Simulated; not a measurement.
A thermochemical cycle in electronic energies (no zero-point or thermal terms), species as SMILES, kcal/mol. Structures are relaxed separately at B3LYP-D3(BJ)/def2-TZVP. Cores are frozen in the correlated levels unless marked. Open shells are spin-unrestricted. No spin-orbit coupling. Non-relativistic. CBS marks a two-point X^-3 extrapolation of the correlation energy; Hartree-Fock from the larger set. [CCSD(T)-MP2]/basis is that difference in the basis named. Anions need diffuse functions, of which def2-TZVPD holds fewer than the aug- sets.

```json
[
 {"step": "bond energy D: O[SiH3] [hydroxysilane] → [O][SiH3] + H atom", "RI-MP2/CBS(aug-cc-pV(T+d)Z,aug-cc-pV(Q+d)Z)+[CCSD(T)-MP2]/aug-cc-pV(T+d)Z": "126.9", "PBE-D3(BJ)/def2-TZVPD (unnamed code + dftd3)": "118.9"},
 {"step": "electron affinity EA, positive where the anion is bound: [O][SiH3] + e- → [O-][SiH3]", "RI-MP2/CBS(aug-cc-pV(T+d)Z,aug-cc-pV(Q+d)Z)+[CCSD(T)-MP2]/aug-cc-pV(T+d)Z": "77.1", "PBE-D3(BJ)/def2-TZVPD (unnamed code + dftd3)": "73.4"},
 {"step": "ionisation of the H atom at the same level, IE", "RI-MP2/CBS(aug-cc-pV(T+d)Z,aug-cc-pV(Q+d)Z)+[CCSD(T)-MP2]/aug-cc-pV(T+d)Z": "313.7", "PBE-D3(BJ)/def2-TZVPD (unnamed code + dftd3)": "313.5"}
]
```

### Question
Find the deprotonation energy A: O[SiH3] [hydroxysilane] → [O-][SiH3] + H+.

### Answer
Breaking the bond, ionising the H atom and attaching the electron to the radical add up to the deprotonation, A = D + IE - EA. At RI-MP2/CBS(aug-cc-pV(T+d)Z,aug-cc-pV(Q+d)Z)+[CCSD(T)-MP2]/aug-cc-pV(T+d)Z: A = D + IE - EA = 126.9 + 313.7 - 77.1 = 363.5. At PBE-D3(BJ)/def2-TZVPD: A = D + IE - EA = 118.9 + 313.5 - 73.4 = 359.0. The functional differs from the first level by -8.0 in D, -3.7 in EA and -4.5 in A; for EA and A the gap mixes functional and basis. The site is the one shown; other sites or isomers of the anion may lie lower.
